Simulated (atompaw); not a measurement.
## How hard is this chlorine (Cl) PAW (atompaw) potential?

atompaw 4.2.0.5 input, output lines left out:

```
Cl 17
GGA-PBE loggrid 1500 logderivrange -4 5 226
3 3 0 0 0 0
3 1 4.75
0 0 0
c
c
v
c
v
2
1.55 1.40 1.10 1.35
y
-1.4
n
y
0.9
n
y
-0.15
y
1.85
n
custom rrkj gramschmidtortho besselshape
bessel
1.55
1.55
1.55
1.55
1.55
1.55
```

The pseudo-atom Hamiltonian at the reference potential is diagonalised in spherical Bessel functions j_l(qr) that vanish at 20 bohr, with q² up to the cutoff. All-electron valence levels (Ry): 3s -1.7067, 3p -0.8204.

How do the lowest levels (Ry) of each channel move with the cutoff, and are there ghosts?

```
cutoff (Ry)     s #1     s #2     p #1    d #1    f #1  Σ f·Δε (mRy)
          8  -1.7051  -0.1072  -0.7099  0.0283  0.0806         528.5
         12  -1.7064  -0.1072  -0.7835  0.0278  0.0806         176.3
         18  -1.7064  -0.1073  -0.8131  0.0272  0.0806          35.7
         25  -1.7065  -0.1073  -0.8194  0.0268  0.0806           5.8
         35  -1.7067  -0.1073  -0.8204  0.0266  0.0806           0.6
         45  -1.7067  -0.1073  -0.8204  0.0266  0.0806           0.5
        400  -1.7068  -0.1073  -0.8205  0.0266  0.0806           0.0
```

Result: no extra level below or beside the all-electron valence levels (s, p, d, f tested); 10 mRy is reached at 25 Ry and 1 mRy at 35 Ry.

Timing: the atompaw run behind this took 0.22 s of wall time on one thread (processor not recorded).
